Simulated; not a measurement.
U5+, configuration [Rn] 5f1 (the NIST ground configuration). Method: scalar-relativistic Kohn-Sham, SCAN, spin-polarised, spherical densities, finite nucleus; open shells are filled with parallel spins first (spin-orbit coupling, left out, can overturn this in heavy ions); meta-GGA in the generalised Kohn-Sham scheme; Fermi nuclear charge, rms radius 5.8571 fm; computed with a radial shooting solver on a logarithmic mesh with Libxc functionals.

Local quantities along the radius. ELF = 1/(1 + alpha^2) is the electron localisation function; alpha = (tau - tau_W)/tau_unif compares the Pauli kinetic energy density with that of the uniform gas (summed over spins). tau is taken from the large components.

```
   r/bohr * ELF (the largest magnitude, 1, reaches the edge; | marks zero)
0.0006303 |                                                      *
0.0008474 |                                                      *
  0.00113 |                                                      *
 0.001507 |                                                      *
 0.002027 |                                                      *
 0.002703 |                                                      *
 0.003605 |                                                      *
 0.004847 |                                                      *
 0.006465 |                                                     *
 0.008692 |                                                  *
  0.01159 |                                       *
  0.01546 |                       *
  0.02079 |                  *
  0.02773 |                            *
  0.03728 |                                       *
  0.04972 |                                    *
  0.06632 |                     *
  0.08916 |                       *
   0.1189 |                                     *
   0.1586 |                             *
   0.2132 |                 *
   0.2844 |                                    *
   0.3824 |                                  *
     0.51 |                *
   0.6802 |                                *
   0.9145 |                            *
     1.22 |                    *
    1.627 |                                    *
    2.187 |                                   *
    2.917 |         *
    3.922 *
    5.231 *
```

On this mesh the ELF has minima near r = 0.021, 0.077, 0.21, 0.51, 1.2 bohr, which separate the shells, and maxima near 0.043 (0.74), 0.12 (0.70), 0.33 (0.72), 0.79 (0.65), 1.9 (0.73).

Run time: the run behind this took 0.43 s of wall time on one thread (processor not recorded).
